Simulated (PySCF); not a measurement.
Species: C7H8FN.
Atom-mapped SMILES: `[NH2:1][CH2:2][c:3]1[cH:4][cH:5][cH:6][c:7]([F:8])[cH:9]1` (hydrogens: H10, H11 on N1; H12, H13 on C2; H14 on C4; H15 on C5; H16 on C6; H17 on C9)

Torsions of this conformer, `[NH2:1][CH2:2][c:3]1[cH:4][cH:5][cH:6][c:7]([F:8])[cH:9]1`: N1–C2–C3–C4 -89°, H–N1–C2–C3 -58°, H–N1–C2–C3 58°.

The closed-shell ground state was solved at several levels (PySCF, density fitting, gas phase, non-relativistic). Geometry: PBE0-D3(BJ)/def2-SVP, one conformer, isolated molecule.

```json
{"level": "CAM-B3LYP/def2-SVPD", "basis functions": "247", "total energy (Eh)": "-425.6583", "HOMO (eV)": "-8.31", "LUMO (eV)": "0.39", "gap (eV)": "8.70", "dipole (D)": "1.43"}
{"level": "B3LYP/pcJ-1", "basis functions": "323", "total energy (Eh)": "-426.1649", "HOMO (eV)": "-6.63", "LUMO (eV)": "-0.77", "gap (eV)": "5.86", "dipole (D)": "1.37"}
{"level": "wB97X-D/pcSseg-1", "basis functions": "193", "total energy (Eh)": "-425.9569", "HOMO (eV)": "-8.76", "LUMO (eV)": "1.11", "gap (eV)": "9.87", "dipole (D)": "1.39"}
```

Problem. What might PBE0/pcSseg-1 (193 basis functions) give for the same quantities?

Solution. Total energy -425.6193 Eh, HOMO -6.90 eV, LUMO -0.61 eV, gap 6.29 eV, dipole 1.35 D.

Problem. Over all these levels, which gives the widest orbital gap and which the narrowest?

Solution. wB97X-D/pcSseg-1 (range-separated hybrid) has the widest, 9.87 eV, and B3LYP/pcJ-1 (global hybrid, 20 % exact exchange) the narrowest, 5.86 eV. Functional and basis both differ between the two, so the spread mixes both effects.

Problem. How far do the dipole and the HOMO energy spread over the levels?

Solution. The dipole runs from 1.35 to 1.43 D (mean 1.38 D) and the HOMO from -8.76 to -6.63 eV.

wB97X-D is run here without its empirical dispersion term; that term would change no orbital, density or response property at a fixed geometry.

Wall-clock times with 17 atoms in the input: PBE0/pcSseg-1 NMR shielding, 45 s; wB97X-D/pcSseg-1 NMR shielding, 59 s; B3LYP/pcJ-1 indirect spin-spin coupling, 99 s; TDDFT CAM-B3LYP/def2-SVPD, 7.7 min. They ran on one thread (processor not recorded). Each time covers all that its run computed.
